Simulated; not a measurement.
Values are calculated unless marked as measured or tabulated.
Cf, configuration [Rn] 5f10 7s2 (the NIST ground configuration).

Level of theory: scalar-relativistic Kohn-Sham, r2SCAN, spin-polarised, spherical densities, finite nucleus; open shells are filled with parallel spins first (spin-orbit coupling, left out, can overturn this in heavy ions); meta-GGA in the generalised Kohn-Sham scheme; Fermi nuclear charge, rms radius 5.84 fm (estimated from 0.836 A^(1/3) + 0.57 fm); hard spherical wall at 15 bohr (a radial shooting solver on a logarithmic mesh with Libxc functionals).

Energy parts (eV):
total: -895715.86
kinetic: 1082826.97
electron-nucleus: -2294607.13
Hartree: 330491.21
exchange-correlation: -14426.91

Orbitals (lengths in bohr, moments of r in powers of bohr; <r^-3> diverges for s and p1/2; r(max) is where P^2 peaks):
orbital  occ.  eigenvalue (eV)      <r>   <r^-3>    r(max)
1s up       1        -135632.2  0.01240        -  0.007210
1s down     1        -135632.2  0.01240        -  0.007210
2s up       1        -26033.12  0.05198        -   0.04368
2s down     1        -26033.12  0.05198        -   0.04368
2p up       3        -21115.86  0.04935    62490   0.03806
2p down     3        -21115.85  0.04935    62490   0.03806
3s up       1        -6720.282   0.1342        -    0.1241
3s down     1        -6719.539   0.1342        -    0.1241
3p up       3        -5371.151   0.1400    15570    0.1285
3p down     3        -5370.363   0.1400    15570    0.1285
3d up       5        -4308.543   0.1279     1622    0.1055
3d down     5        -4307.941   0.1279     1622    0.1055
4s up       1        -1782.245   0.2888        -    0.2757
4s down     1        -1781.909   0.2888        -    0.2757
4p up       3        -1341.338   0.3136     4238    0.2975
4p down     3        -1341.137   0.3136     4235    0.2975
4d up       5        -934.6318   0.3245    407.8    0.3001
4d down     5        -934.3710   0.3245    407.6    0.3002
4f up       7        -518.9036   0.3157    93.27    0.2581
4f down     7        -518.3051   0.3157    93.23    0.2582
5s up       1        -407.3756   0.5921        -    0.5653
5s down     1        -405.3609   0.5907        -    0.5644
5p up       3        -268.1865   0.6690     1054    0.6307
5p down     3        -265.3838   0.6673     1064    0.6294
5d up       5        -130.4882   0.7745    85.23    0.7043
5d down     5        -127.1401   0.7732    86.00    0.7025
5f up       7          -5.4416    1.177    9.809    0.8687
5f down     3          -2.4286    1.235    9.395    0.8706
6s up       1         -58.6201    1.303        -     1.189
6s down     1         -56.0336    1.316        -     1.195
6p up       3         -25.7995    1.645    161.1     1.440
6p down     3         -24.1578    1.672    152.7     1.453
6d up       0          -0.7506    3.478    3.360     2.311
6d down     0          -0.3894    3.796    2.680     2.497
6f up       0           4.3296    7.910  0.05320     7.511
6f down     0           4.0588    8.444  0.07201     7.751
7s up       1          -4.1431    3.945        -     3.330
7s down     1          -3.9510    4.067        -     3.425
7p up       0          -0.6184    5.391    9.502     4.651
7p down     0          -0.6186    5.562    8.810     4.826

The highest occupied level is 5f down at -2.429 eV. The density falls to 0.001 e/bohr^3 at r = 5.13 bohr. Spin moment in Bohr magnetons: 4.

Time and hardware: the run behind this needed 0.49 s of wall time on one thread (processor not recorded).
